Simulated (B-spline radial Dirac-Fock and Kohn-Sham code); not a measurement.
## Scattering functions of Po⁵⁶⁺

System: the Po⁵⁶⁺ ion, configuration [Ar] 3d10.

The run's input, task.json:

```json
{"items": [{
  "Z": 84,
  "q": 56,
  "cfg": [[1, 0, 2], [2, 0, 2], [2, 1, 6], [3, 0, 2], [3, 1, 6], [3, 2, 10]],
  "A": 209,
  "rrms": 5.5628,
  "do": ["scatter"],
  "s": [0.0, 0.05, 0.1, 0.15, 0.2, 0.25, 0.3, 0.35, 0.4, 0.45, 0.5, 0.6, 0.7, 0.8, 0.9, 1.0, 1.1, 1.2, 1.4, 1.6, 1.8, 2.0, 2.5, 3.0, 3.5, 4.0, 5.0, 6.0],
  "pz": [0, 0.1, 0.2, 0.3, 0.4, 0.5, 0.6, 0.8, 1.0, 1.2, 1.4, 1.6, 1.8, 2.0, 2.5, 3.0, 4.0, 5.0, 7.0, 10.0, 15.0, 20.0, 30.0, 40.0, 60.0, 100.0],
  "hv_scatter": [2000, 10000, 17479.3, 20000, 30000, 100000, 200000, 1000000]
}]}
```

Command: `python xray_run.py task.json out`

Model: relativistic Hartree-Fock (Dirac-Fock) wave functions, averaged over the configuration. Program: an atomic code on a B-spline grid. f₀ is the Fourier transform of the spherical electron density, S the Waller-Hartree incoherent function, and s = sin θ/λ.

```csv
s (Å⁻¹),f₀,S
0,28.000,0.000
0.05,27.990,0.008
0.1,27.960,0.034
0.15,27.909,0.076
0.2,27.839,0.135
0.25,27.748,0.210
0.3,27.639,0.301
0.35,27.510,0.408
0.4,27.362,0.531
0.45,27.196,0.668
0.5,27.012,0.820
0.6,26.591,1.165
0.7,26.106,1.561
0.8,25.562,2.003
0.9,24.963,2.485
1,24.316,3.001
1.1,23.628,3.546
1.2,22.906,4.113
1.4,21.384,5.293
1.6,19.802,6.501
1.8,18.211,7.702
2,16.653,8.871
2.5,13.116,11.549
3,10.315,13.817
3.5,8.297,15.705
4,6.935,17.285
5,5.432,19.767
6,4.605,21.606
```

f₀ starts at the number of electrons, 28, and has fallen to half at s ≈ 2.38 Å⁻¹. The sum of ⟨r²⟩ over the electrons is 0.5496 bohr².

Values without a named source are computed, but for edge energies of neutral atoms, which are taken from tables.
